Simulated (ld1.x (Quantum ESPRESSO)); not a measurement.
# PBE TM dataset for hafnium (Hf), scalar-relativistic all-electron reference.

| Quantity | Value |
| --- | --- |
| Element | Hf (Z = 72) |
| Generator | ld1.x (Quantum ESPRESSO) 7.5 |
| Type | norm-conserving Troullier–Martins (Kleinman–Bylander form) |
| Functional | PBE |
| Relativity | scalar-relativistic |
| Frozen core | [Kr] 4d10 4f14 |
| Valence charge | 12 |
| Reference configuration | 5s2 5p6 5d3 6s1 6p0 |
| Partial waves | 5p (bound): rc 1.90 bohr; 5d (bound): rc 2.85 bohr; 5s (bound): rc 1.75 bohr |
| Local potential | the s channel |
| Core correction | a·sin(br)/r model core inside 1.55 bohr |

Occupied shells without a wave of their own: 6s. They enter only through the test configuration that unscreens the potential, and ld1.x also counts them in the model core charge.

All-electron outer shells of the reference configuration (PBE, scalar-relativistic, ld1.x):

```
shell  level (eV)  outermost node (bohr)  outermost maximum (bohr)
   4d     -205.31                   0.23                      0.47
   5s      -65.63                   0.55                      1.01
   5p      -34.30                   0.60                      1.16
   4f      -15.47                      –                      0.45
   6s       -4.74                   1.37                      2.96
   5d       -1.99                   0.67                      1.73
   6p       -1.28                   1.67                      4.26
```

(1) Estimate the cutoffs (Ry, on a coarse ladder) from which the occupation-weighted sum of valence levels, in a spherical-Bessel basis at the reference potential, stays within 10 and 1 mRy of its value at 400 Ry.

(2) Does the potential have ghost states?

(3) Which valence shell sets the plane-wave cutoff?

(4) Tests: 5s2 5p6 5d2 6s2 6p0; 5s2 5p6 5d2 6s1 6p0; 5s2 5p6 5d2 6s0 6p0; 5s2 5p6 5d1 6s0 6p0; 5s2 5p6 5d2 6s0 6p2; 5s2 5p6 5d3 6s0 6p0; 5s1 5p6 5d2 6s2 6p0. Which has the largest error in its energy relative to the reference configuration, and how large is it?

Answers

(1) 45 Ry and 70 Ry.

(2) No extra level below or beside the all-electron valence levels (p, d, s, f tested).

(3) 5s: its level needs 60 Ry to come within 1 mRy, against 35 Ry for 6s.

(4) 5s2 5p6 5d1 6s0 6p0, with -2712 meV (all-electron minus pseudo) on +41.36 eV.

ld1.x takes every shell without a wave as core, so the model core holds the 6s electrons as well and exchange and correlation see them twice. This cancels in the reference configuration, but the file is broken for other ones, and its errors say nothing about a proper core correction.

Timing: the run behind this took 2.7 s (wall time) on one thread (processor not recorded).
